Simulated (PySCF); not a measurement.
Someone meant to run CASSCF(3,5)/def2-SVP in PySCF on Sb$_{2}$, charge -1, doublet, geometry from GFN2-xTB (a state made from the parent by changing its charge; the spin is typed, not shown lowest) (core potentials on Sb) (a gas-phase anion, which may not be bound at this level).

Input for PySCF:
```python
from pyscf import gto, scf, mcscf
import numpy

mol = gto.Mole()
mol.atom = '''
    Sb   -0.00000000   -0.00000000   -1.26053857
    Sb    0.00000000    0.00000000    1.26053857
'''
mol.basis = 'def2-svp'
mol.ecp = {'Sb': 'def2-svp'}
mol.charge = -1
mol.spin = 1
mol.verbose = 3
mol.build()

mf = scf.ROHF(mol)
mf.kernel()
mc = mcscf.CASSCF(mf, 5, 3)
mc.fix_spin_(ss=0.75)
mc.max_cycle_macro = 1
mc.kernel()
occ = numpy.linalg.eigvalsh(mc.fcisolver.make_rdm1(mc.ci, mc.ncas, mc.nelecas))[::-1]
ss = mc.fcisolver.spin_square(mc.ci, mc.ncas, mc.nelecas)[0]
print('natural occupations', occ.round(4), ' <S^2>', round(ss, 4))
```

The log (banner, timings and long lists left out):

```
converged SCF energy = -478.548934419997
CASSCF energy = -478.572265328626
CASCI E = -478.572265328626  E(CI) = -0.952686924101272  S^2 = 0.7500000
natural occupations [1.8303e+00 1.0000e+00 1.6650e-01 2.9000e-03 3.0000e-04]  <S^2> 0.75
```

Problem. Why isn't this the intended calculation, and what should change?

Solution. max_cycle_macro is too small. The CASSCF stops unconverged after one macro iteration, at -478.57227 Eh. The lines shown give no warning of this ("converged" refers to the ROHF step), so check `mc.converged`. Mend: leave the default.
```diff
 mc.fix_spin_(ss=0.75)
-mc.max_cycle_macro = 1
 mc.kernel()
```
The mended run converges to -478.57345 Eh.
